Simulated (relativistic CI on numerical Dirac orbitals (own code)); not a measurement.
## Sensitivity of the levels of Fr LXXI to α and to the nuclear radius

Computed by Dirac-Coulomb-Breit CI, separate exchange-only KLI orbitals for each configuration, derivatives by finite differences, unscaled Slater integrals, QED left out (own radial code, finite nucleus).

Configuration list (outside the closed core [Ne]): 3s2 3p5, 3s2 3p4 3d, 3s 3p6, 3s 3p5 3d, 3s 3p4 3d2, 3p6 3d, 3p5 3d2, 3p4 3d3. Double excitations out of closed p, d and f shells are left out; levels of such configurations are missing from the list, as are those of other unlisted configurations, and high levels can miss mixing partners.

With x = (α/α₀)² − 1 an excitation energy changes as ω = ω₀ + qx; K = 2q/ω₀ is the relative enhancement. Terms are leading LS components, so labels can repeat. The field-shift factor is F = δν/δ⟨r²⟩ for the transition from the lowest level.

Lowest level 3s2 3p5 2P°_3/2.

```csv
Level,ω₀ (cm⁻¹),q (cm⁻¹),K,F (GHz/fm²)
3s2 3p4 3d 4D_3/2,2328935,211100,0.181,41.5
3s2 3p4 3d 4D_5/2,2397101,218400,0.182,45.1
3s2 3p4 3d 4P_1/2,2405422,222200,0.185,18.4
3s2 3p4 3d 2F_7/2,2419596,192900,0.159,48.1
3s2 3p4 3d 2D_3/2,2634651,223300,0.17,50.4
3s2 3p4 3d 2F_7/2,3691702,1.594e+06,0.864,115
3s2 3p4 3d 4F_9/2,3711915,1.583e+06,0.853,125
3s2 3p4 3d 2P_1/2,3798711,1.63e+06,0.858,19.2
3s2 3p4 3d 2D_5/2,4009611,1.615e+06,0.805,116
3s2 3p4 3d 2P_3/2,4085554,1.626e+06,0.796,119
3s2 3p4 3d 2D_5/2,4132176,1.629e+06,0.788,100
3s2 3p5 2P°_1/2,6205165,8.315e+06,2.68,-2760
3s 3p6 2S_1/2,8216383,8.838e+06,2.15,-20000
```

At this charge energies of transitions that change n are usually good to better than 1 %, and those within a shell (Δn = 0) to a few per cent.
